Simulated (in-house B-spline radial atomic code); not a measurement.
## Ionising Fm⁵⁺ with different functionals

Computed with a radial B-spline atomic code at the basis-set limit: four-component Dirac-Coulomb Hamiltonian, Fermi nucleus of rms radius 5.88517 fm, spin-restricted, spherical fractional occupations for the functionals. The ionisation energy is the difference of two self-consistent energies, [Rn] 5f9 → [Rn] 5f8, without Breit or QED terms; ε is the level of the shell that loses the electron (mean over j). The electron is taken from both j subshells in proportion to 2j + 1, so the result is a j average, not the step between ground levels.

Hybrids are left out here: with spherical fractional occupations of an open shell their exact exchange keeps a self-interaction that integer-occupation calculations don't have.

```
           method  rung  ΔSCF (eV)  -ε(5f) (eV)
         LDA VWN5   LDA      78.70        69.28
 relativistic LDA   LDA      78.92        69.50
         LDA PW92   LDA          ?            ?
LDA exchange-only   LDA      76.76        67.37
              PBE   GGA      78.43        69.01
           PBEsol   GGA          ?            ?
             BLYP   GGA      78.14        68.73
             RPBE   GGA      78.39        68.96
             PW91   GGA      78.51        69.09
             BP86   GGA      78.52        69.10
             AM05   GGA      78.50        69.08
             OLYP   GGA      78.99        69.52
```

Q: What does LDA PW92 give?

A: ΔSCF 78.69 eV, and -ε(5f) = 69.27 eV.

Q: What does PBEsol give?

A: ΔSCF 78.47 eV, and -ε(5f) = 69.05 eV.

Q: How do they compare with the NIST value?

A: NIST lists 74 eV ± 2 (tabulated theory, ground level to ground level). Errors run from +2.76 to +4.99 eV. The correlated functionals all miss on the same side by more than they spread, so the cause is common to them (Breit-QED terms, spin polarisation, the choice among j levels, multiplet and fine-structure energies, or a listed next ion that isn't the cheapest removal here) and closeness doesn't rank the functionals.

Cost: 12 timed runs behind this took 2 to 2.3 s of wall time each (median 2.1 s), on one thread (processor not recorded).
